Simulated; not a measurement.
Cost and difference from CCSD(T) for AsH5 (multiplicity 1, 78 basis functions): one start relaxed (with any descent from a saddle) and its vibrations computed at each level with the program in def2-TZVP; correlated levels with the program's default frozen cores. Costs are ratios of processor time on one shared machine, given to one figure, and levels within a factor of 2 count as equal; they include the program's searches for a lower electronic state, finite-difference vibrations and, for the cheapest levels, a share of start-up time. The cheapest run took about 30 core-seconds; the ratios of the correlated levels grow steeply with the size of the molecule.

End geometry at CCSD(T) (restricted):

```xyz
6

As     0.0000     0.0000     0.0000
H      1.5265     0.0000     0.0000
H      0.0001     1.4606    -0.6387
H     -0.7634     0.5296     1.2111
H     -0.7634    -0.5296    -1.2111
H      0.0001    -1.4606     0.6387
```
Charge 0, spin multiplicity 1.

```
level    relative cost  geometry steps
-------  -------------  --------------
HF                   1              11
r2SCAN               2              12
MP2                  2              12
CCSD(T)             20              12
```

### Question
Which is the cheapest level within 0.020 Å (largest bond difference) and 100 cm⁻¹ (mean over modes) of CCSD(T) here?

### Answer
HF, at a relative cost of 1 against 20 for CCSD(T). r2SCAN and MP2 also meet both limits and, at about 2, lie at the edge of counting as equally cheap.

```
level    relative cost  geometry steps  largest bond-length difference (Å)  mean absolute wavenumber difference, modes matched by rank (cm⁻¹)
-------  -------------  --------------  ----------------------------------  -----------------------------------------------------------------
HF                   1              11                               0.016                                                                 84
r2SCAN               2              12                               0.010                                                                 43
MP2                  2              12                               0.012                                                                 46
CCSD(T)             20              12                  zero by definition                                                 zero by definition
```

CCSD(T) is a level with limits of its own, so these are differences from it and not errors. Atoms up to krypton are treated without relativity.

The run left the plane of its flat start without a push: numerical noise or an electronic solution of lower symmetry broke it.
